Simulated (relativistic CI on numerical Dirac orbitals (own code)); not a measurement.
**Energy levels of Fr¹¹⁺**

Method of calculation: Dirac-Coulomb-Breit CI, orbitals from a KLI potential per configuration, a model potential for QED, unscaled Slater integrals (own radial code, finite nucleus).

Configuration list (outside the closed core [Kr] 4d10 4f14): 5s²5p⁶5d⁸, 5s²5p⁶5d⁷6s, 5s²5p⁶5d⁷5f, 5s²5p⁵5d⁹, 5s²5p⁶5d⁷6p, 5s²5p⁶5d⁷5g, 5s²5p⁶5d⁶6s6p, 5s²5p⁶5d⁶5f6s, 5s5p⁶5d⁹, 5s²5p⁵5d⁸5f, 5s²5p⁶5d⁷6d, 5s²5p⁶5d⁷7s, 5s²5p⁶5d⁷7p, 5s²5p⁵5d⁸5g, 5s²5p⁶5d⁷6f, 5s²5p⁵5d⁸6s, 5s²5p⁶5d⁷7d, 5p⁶5d¹⁰, 5s5p⁶5d⁸5f, 5s²5p⁶5d⁷8s, 5s²5p⁶5d⁶5g6p, 5s²5p⁶5d⁷8p, 5s²5p⁶5d⁷6g, 5s²5p⁵5d⁸6p, 5p⁶5d⁹5f, 5s²5p⁶5d⁶6s², 5s²5p⁶5d⁵5f6s², 5s²5p⁶5d⁵6s²6p, 5s²5p⁶5d⁵5g6s². Double excitations out of closed p, d and f shells are left out; levels of such configurations are missing from the list, as are those of other unlisted configurations, and high levels can miss mixing partners. These lack a partner that the ground configuration has and come out too high: 5s²5p⁵5d⁸5f, 5s²5p⁵5d⁸5g, 5s²5p⁵5d⁸6s, 5s²5p⁵5d⁸6p.

The lowest level is 5s²5p⁶5d⁸ ³F4, with 91 % of that term; Hund's rules for 5s²5p⁶5d⁸ give ³F with J = 4, in agreement.

```csv
No.,Configuration,Term,J,E (cm⁻¹),%,Next component (%),Lifetime (s),jj configuration (%)
1,5s²5p⁶5d⁸,³F,4,0,91,8 ¹G,,5d5/2^4 (96)
2,5s²5p⁶5d⁸,¹D,2,13767,49,38 ³P,1.11e+02,5d5/2^4 (98)
3,5s²5p⁶5d⁸,³F,3,41095,99,1 5s²5p⁵5d⁸5f ³F,5.83e-04,5d3/2^3 5d5/2^5 (99)
4,5s²5p⁶5d⁸,³P,0,41352,69,30 ¹S,7.24e-01,5d5/2^4 (90)
5,5s²5p⁶5d⁸,³P,2,54250,51,39 ³F,1.03e-03,5d3/2^3 5d5/2^5 (94)
6,5s²5p⁶5d⁸,³P,1,60961,99,1 5s²5p⁵5d⁸5f ³P,1.00e-03,5d3/2^3 5d5/2^5 (99)
7,5s²5p⁶5d⁸,¹G,4,64460,91,8 ³F,1.40e-03,5d3/2^3 5d5/2^5 (96)
8,5s²5p⁶5d⁸,³F,2,93705,47,41 ¹D,3.06e-04,5d3/2^2 5d5/2^6 (95)
9,5s²5p⁶5d⁸,¹S,0,137041,70,30 ³P,1.36e-04,5d3/2^2 5d5/2^6 (90)
10,5s²5p⁶5d⁷6s,⁵F,5,405963,75,23 ³G,1.24e-05,5d5/2^3 6s (91)
11,5s²5p⁶5d⁷6s,³F,4,418883,38,29 ⁵F,1.50e-06,5d5/2^3 6s (90)
12,5s²5p⁶5d⁷6s,³P,2,429382,48,23 ⁵P,2.89e-06,5d5/2^3 6s (94)
13,5s²5p⁶5d⁷6s,³D,1,433585,31,27 ³P,1.89e-06,5d5/2^3 6s (92)
14,5s²5p⁶5d⁷6s,³D,3,434175,38,30 ⁵P,4.50e-06,5d5/2^3 6s (81)
15,5s²5p⁶5d⁷6s,⁵F,2,441004,27,22 ³D,2.07e-06,5d5/2^3 6s (76)
16,5s²5p⁶5d⁷6s,⁵F,4,448696,64,23 ³F,2.09e-06,5d3/2^3 5d5/2^4 6s (88)
17,5s²5p⁶5d⁷6s,⁵F,3,453342,48,23 ⁵P,3.43e-06,5d3/2^3 5d5/2^4 6s (89)
18,5s²5p⁶5d⁷6s,⁵F,1,462426,35,32 ⁵P,5.40e-06,5d3/2^3 5d5/2^4 6s (91)
19,5s²5p⁶5d⁷6s,³G,5,462682,45,26 ³H,2.42e-06,5d3/2^3 5d5/2^4 6s (89)
20,5s²5p⁶5d⁷6s,³F,3,465845,41,36 ⁵P,1.36e-06,5d3/2^3 5d5/2^4 6s (96)
21,5s²5p⁶5d⁷6s,³F,2,467510,26,22 ⁵P,1.20e-06,5d3/2^3 5d5/2^4 6s (87)
22,5s²5p⁶5d⁷6s,³H,4,468968,34,33 ³F,1.35e-06,5d3/2^3 5d5/2^4 6s (97)
23,5s²5p⁶5d⁷6s,³P,1,473571,33,27 ⁵P,1.15e-06,5d3/2^3 5d5/2^4 6s (89)
24,5s²5p⁶5d⁷6s,³P,2,474844,50,20 ⁵F,9.14e-07,5d3/2^3 5d5/2^4 6s (78)
25,5s²5p⁶5d⁷6s,³H,6,475354,100,,2.02e-06,5d3/2^3 5d5/2^4 6s (100)
26,5s²5p⁶5d⁷6s,³P,0,478518,99,,1.19e-06,5d3/2^3 5d5/2^4 6s (99)
27,5s²5p⁶5d⁷6s,¹H,5,481607,51,44 ³H,1.44e-06,5d3/2^3 5d5/2^4 6s (97)
28,5s²5p⁶5d⁷6s,³G,3,483836,59,26 ³F,1.96e-06,5d3/2^3 5d5/2^4 6s (86)
29,5s²5p⁶5d⁷6s,³F,4,485082,38,30 ¹G,1.40e-06,5d3/2^3 5d5/2^4 6s (92)
30,5s²5p⁶5d⁷6s,³F,2,494568,76,12 ¹D,1.65e-06,5d3/2^3 5d5/2^4 6s (92)
```

Energies count from the lowest computed level; lifetimes are radiative, by E1, M1, E2, M2, E3 decay to levels of this space only. Filled j subshells are mostly left out of the jj labels.

The mean weight of the leading LS term, summed over parents, in these 30 levels is 57 %, and that of the leading jj configuration (from the same eigenvectors) 92 %, so jj coupling describes them better and the LS labels are nominal.

At this charge energies of transitions that change n are usually good to better than 1 %, and those within a shell (Δn = 0) to a few per cent. Terms inside the open d or f shell come out 10 to 20 % too wide with unscaled integrals. Levels and lines within the n = 5 or 6 shells can be off by up to 10 % or somewhat more, and those that change n by about 2 %, since core polarisation is missing.

LS names give the leading component of a level, which can be under half, so a name can repeat, a term be missing and a line seem to break the LS rules.

Run time: the run behind this took 7 s of wall time on one thread of AMD EPYC 9R45 (Zen 5). The host was shared with other jobs, which can slow a run.
